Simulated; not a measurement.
Consider the ligand exchange at a B–N bond: `BN([SiH3])[SiH3]` + `CC(O)[SeH]` → `B[Se]C(C)O` + `[SiH3]N[SiH3]`.

Computed with an electronic-structure code on PBE0-D4/def2-TZVP structures; ΔE is electronic, products minus reactants. CCSD(T)/CBS adds triple-zeta CCSD(T) − MP2 to the extrapolated MP2 energy (def2 sets, frozen cores). This one scheme is used for every species. Functionals use def2-TZVPP. B3LYP here is the variant with VWN-RPA as its local correlation; programs differ in this. For Se outer-core shells are correlated without core-valence functions, which leaves a few kJ/mol of doubt a bond. Scalar relativity is left out up to krypton. Each species was taken in one conformer, which may not be the lowest.

`BN([SiH3])[SiH3]`:

Z-matrix (Å, degrees):
```
Si
N 1 1.751
H 1 1.486 2 109.8
H 1 1.481 2 108.6 3 120.7
H 1 1.486 2 109.8 3 -118.7
Si 2 1.756 1 120.4 3 59.2
B 2 1.409 1 122.4 3 -120.9
H 6 1.483 2 110.5 1 -119.3
H 6 1.487 2 107.5 1 -0.1
H 6 1.483 2 110.5 1 119.2
H 7 1.198 2 120.6 1 0.0
H 7 1.203 2 119.0 1 -180.0
```

`CC(O)[SeH]`:

```xyz
10

C     0.856    0.398   -0.347
C    -0.371    0.099    0.484
O    -0.366   -1.214    0.987
Se   -2.035    0.370   -0.508
H     0.836    1.421   -0.723
H     1.760    0.276    0.261
H     0.921   -0.287   -1.195
H    -0.463    0.829    1.299
H     0.505   -1.385    1.362
H    -1.642   -0.506   -1.620
```

`B[Se]C(C)O`:

Z-matrix (Å, degrees):
```
C
Se 1 2.002
O 1 1.391 2 111.0
C 1 1.504 2 110.1 3 -119.9
H 1 1.095 2 103.6 3 120.5
B 2 1.886 1 100.6 3 -106.4
H 3 0.961 1 109.0 2 61.6
H 4 1.090 1 110.8 2 -60.1
H 4 1.092 1 110.6 2 60.8
H 4 1.093 1 109.2 2 179.8
H 6 1.195 2 119.9 1 -1.3
H 6 1.191 2 117.5 1 178.8
```

`[SiH3]N[SiH3]`:

Z-matrix (Å, degrees):
```
Si
N 1 1.726
H 1 1.490 2 112.6
H 1 1.484 2 107.4 3 119.9
H 1 1.489 2 110.9 3 -120.0
Si 2 1.726 1 128.9 3 -109.8
H 2 1.011 1 115.5 3 66.2
H 6 1.490 2 112.6 1 109.8
H 6 1.484 2 107.4 1 -10.1
H 6 1.488 2 110.9 1 -130.1
```

(1) Is it downhill or uphill in electronic energy at CCSD(T)/CBS, and by how much? (Estimate.)

(2) What do these levels give: PBE-D4, B3LYP-D4, ωB97M-V, PBE, MP2/def2-TZVPP, SCS-MP2/def2-TZVPP, CCSD(T)/def2-TZVPP, HF/def2-QZVPP, MP2/def2-QZVPP, SCS-MP2/def2-QZVPP, HF/CBS(def2), CCSD/CBS(def2)? (An estimate is asked.)

Largest T1 diagnostic among the species: 0.013.

## Answers

(1) Computed: Uphill: ΔE = +13.2 kJ/mol.

(2) Computed: PBE-D4 5.5, B3LYP-D4 15.4, ωB97M-V 19.1, PBE 3.5, MP2/def2-TZVPP 13.0, SCS-MP2/def2-TZVPP 16.7, CCSD(T)/def2-TZVPP 15.3, HF/def2-QZVPP 23.8, MP2/def2-QZVPP 12.4, SCS-MP2/def2-QZVPP 16.1, HF/CBS(def2) 24.0, CCSD/CBS(def2) 15.4 kJ/mol.

The D4 term adds +3.4 kJ/mol with B3LYP and +1.7 kJ/mol with PBE0; it sums over pairs of atoms, weighted by their polarisabilities, and B3LYP, whose exchange is more repulsive, gets the larger term. In def2-TZVPP, CCSD(T) changes the Hartree–Fock value by −7.0 kJ/mol (the triples alone add −2.1 kJ/mol) and MP2 changes it by −9.3 kJ/mol.

Wall times of runs on species here (10 to 12 atoms): PBE-D4/def2-TZVPP single point (4 runs), 1.9 to 3.8 s each on 2 to 4 threads; B3LYP-D4/def2-TZVPP single point (4 runs), 3.3 to 7.5 s each on 2 to 4 threads; wB97M-V/def2-TZVPP single point (4 runs), 8.5 to 18 s each on 2 to 4 threads; CCSD(T)/def2-QZVPP single point, 17 s on one NVIDIA H100 GPU, with 2 threads; PBE0-D4/def2-TZVP relaxation (4 runs), 23 s to 4 min each on 2 to 4 threads; PBE0-D4/def2-TZVP vibrational analysis (2 runs), 2.8 to 3.5 min each on 2 to 4 threads. They ran on various Arm Neoverse processors (where recorded). Some hosts and some GPUs were shared with other jobs. The program was a development build.
